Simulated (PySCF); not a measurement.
Several molecules and their computed UV-vis stick spectra, shuffled. Level of theory: TDDFT B3LYP/def2-SVPD, vertical, gas phase, core orbitals frozen in the response in PySCF. Geometries: PBE0-D3(BJ)/def2-SVP; one conformer of each isolated species. Triplets are in the Tamm–Dancoff approximation. Atoms past krypton carry core potentials; spin–orbit coupling is left out.

A. `CNC(C)C`
B. `N1[SiH2]N[SiH2]N[SiH2]1`
C. `C[O][Cd][CH3]`
D. `CO[C](=O)[GeH2][S]C`
E. `CC(C)(C)N`

Lowest singlet levels (six at most, fewer where fewer were computed) with oscillator strengths:

1. 279 nm (f 0.015); 236 nm (f 0.010); 226 nm (f 0.001); 212 nm (f 0.003); 206 nm (f 0.006); 195 nm (f 0.007); T1 4.04 eV
2. 208 nm (f 0.034); 173 nm (f 0.001); 173 nm (f 0.001); 165 nm (f 0.009); 159 nm (f 0.021); 159 nm (f 0.006); T1 5.76 eV
3. 205 nm (f 0.000); 202 nm (f 0.017); 199 nm (f 0.023); 197 nm (f 0.008); 188 nm (f 0.002); 188 nm (f 0.008); T1 5.90 eV
4. 219 nm (f 0.007); 194 nm (f 0.019); 190 nm (f 0.015); 182 nm (f 0.098); 170 nm (f 0.017); 159 nm (f 0.005); T1 5.48 eV
5. 270 nm (f 0.003); 243 nm (f 0.036); 239 nm (f 0.004); 226 nm (f 0.039); 224 nm (f 0.000); 220 nm (f 0.102); T1 4.33 eV

Problem. Which spectrum belongs to which structure?

Solution. 1 = D, 2 = E, 3 = B, 4 = A, 5 = C.
- A: S1 at 5.66 eV, HOMO→LUMO (95%); Löwdin shares by element: HOMO nitrogen 59%, carbon 20% or more, hydrogen 5% or more (atoms not listed hold the other 16%); LUMO carbon 37% or more, hydrogen 10% or more (atoms not listed hold the other 53%); HOMO -6.19 and LUMO 0.45 eV.
- B: S1 at 6.05 eV, HOMO→LUMO (98%); Löwdin shares by element: HOMO nitrogen 66% or more, silicon 12% or more (atoms not listed hold the other 22%); LUMO silicon 38% or more, hydrogen 12% or more, nitrogen 9% or more (atoms not listed hold the other 41%); HOMO -7.00 and LUMO -0.05 eV.
- C: S1 at 4.60 eV, HOMO→LUMO (98%); for S1 the Löwdin share of cadmium is at most 6% in HOMO and 51% in LUMO (ligand-to-metal charge transfer by this measure); HOMO -6.60 and LUMO -0.89 eV.
- D: S1 at 4.44 eV, HOMO→LUMO (96%); Löwdin shares by element: HOMO sulfur 64%, carbon 10% or more, germanium 8%, oxygen 6% or more; LUMO carbon 27% or more, oxygen 20% or more, germanium 17%, sulfur 14% (atoms not listed hold the other 22%); HOMO -6.55 and LUMO -1.09 eV.
- E: S1 at 5.96 eV, HOMO→LUMO (97%); Löwdin shares by element: HOMO nitrogen 63%, carbon 18% or more, hydrogen 6% or more; LUMO carbon 36% or more, hydrogen 7% or more (atoms not listed hold the other 57%); HOMO -6.69 and LUMO 0.23 eV; point group Cs.
B and E have S1 within 0.09 eV of each other; their strongest listed levels stand at 6.22 eV (f 0.023) and 5.96 eV (f 0.034).

Time and hardware: 5 timed runs behind this (TDDFT B3LYP/def2-SVPD; inputs of 10 to 16 atoms) took 45 s to 3.7 min of wall time each (median 60 s), on one thread of Arm Neoverse N1 (where recorded). Some hosts were shared with other jobs.
